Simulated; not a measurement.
Results of a calculation; reference values are marked as such.
All-electron atom: Ne IV in [He] 2s2 2p3. Level of theory: scalar-relativistic Kohn-Sham, exchange-only r2SCAN, spin-polarised, spherical densities, finite nucleus; open shells are filled with parallel spins first; meta-GGA in the generalised Kohn-Sham scheme; Fermi nuclear charge, rms radius 3.0055 fm (a radial shooting solver on a logarithmic mesh with Libxc functionals).

Local quantities along the radius. ELF = 1/(1 + alpha^2) is the electron localisation function; alpha = (tau - tau_W)/tau_unif compares the Pauli kinetic energy density with that of the uniform gas (summed over spins); -r V(r) is the screened charge that the Kohn-Sham potential of spin up presents (atomic units); r v_xc is r times the local exchange-correlation potential of spin up (hartree bohr, multiplicative part alone); 4 pi r^2 rho is in e/bohr. tau is taken from the large components.

r (bohr),ELF,alpha,-r V(r),r v_xc,4 pi r^2 rho
0.008303,1.000,0.004387,9.878,-0.1114,0.4688
0.01014,1.000,0.004599,9.843,-0.1276,0.6735
0.01249,1.000,0.004891,9.798,-0.1478,0.9731
0.01525,1.000,0.005267,9.745,-0.1707,1.372
0.01863,1.000,0.005771,9.680,-0.1976,1.912
0.02293,1.000,0.006494,9.597,-0.2300,2.656
0.02801,1.000,0.007472,9.499,-0.2659,3.578
0.03421,1.000,0.008881,9.380,-0.3063,4.712
0.04179,1.000,0.01098,9.239,-0.3510,6.041
0.05145,1.000,0.01443,9.063,-0.4013,7.553
0.06284,1.000,0.01996,8.865,-0.4521,8.986
0.07676,0.999,0.02970,8.637,-0.5039,10.18
0.09375,0.998,0.04826,8.383,-0.5559,10.88
0.1154,0.992,0.08915,8.097,-0.6127,10.83
0.141,0.969,0.1802,7.805,-0.6693,9.933
0.1722,0.860,0.4028,7.407,-0.6343,8.358
0.2103,0.534,0.9338,6.826,-0.4347,6.553
0.259,0.225,1.854,6.516,-0.5462,5.084
0.3163,0.177,2.160,6.185,-0.6512,4.568
0.3863,0.340,1.394,5.838,-0.7717,4.985
0.4756,0.677,0.6908,5.484,-0.9213,5.892
0.5809,0.844,0.4303,5.059,-0.9653,6.425
0.7096,0.892,0.3479,4.693,-1.009,6.049
0.8667,0.893,0.3464,4.369,-0.9978,4.738
1.067,0.851,0.4185,4.090,-0.9263,2.929
1.303,0.730,0.6082,3.804,-0.7453,1.431
1.592,0.456,1.093,3.147,-0.1309,0.5211
1.944,0.137,2.510,2.888,0.1152,0.1342
2.394,0.015,8.025,3.087,-0.08678,0.02115
2.924,0.001,34.01,3.058,-0.05776,0.002174

On this mesh the ELF has minima near r = 0.32 bohr, which separate the shells, and maxima near 0.79 (0.90).

Self-consistent cycle (total energy in hartree, residual of the potential): 1: -123.765559, 3e+00; 2: -124.046402, 2e+00; 3: -124.242087, 1e-01; 4: -124.242353, 5e-02; 5: -124.242480, 2e-03; 6: -124.242480, 9e-04; 7: -124.242480, 1e-04; 8: -124.242480, 2e-04; 9: -124.242480, 9e-05; 10: -124.242480, 4e-06; 11: -124.242480, 7e-06; 12: -124.242480, 4e-06; 13: -124.242480, 2e-06; 14: -124.242480, 5e-06; 15: -124.242480, 7e-07.

Timing: the run behind this took 0.12 s of wall time on one thread (processor not recorded).
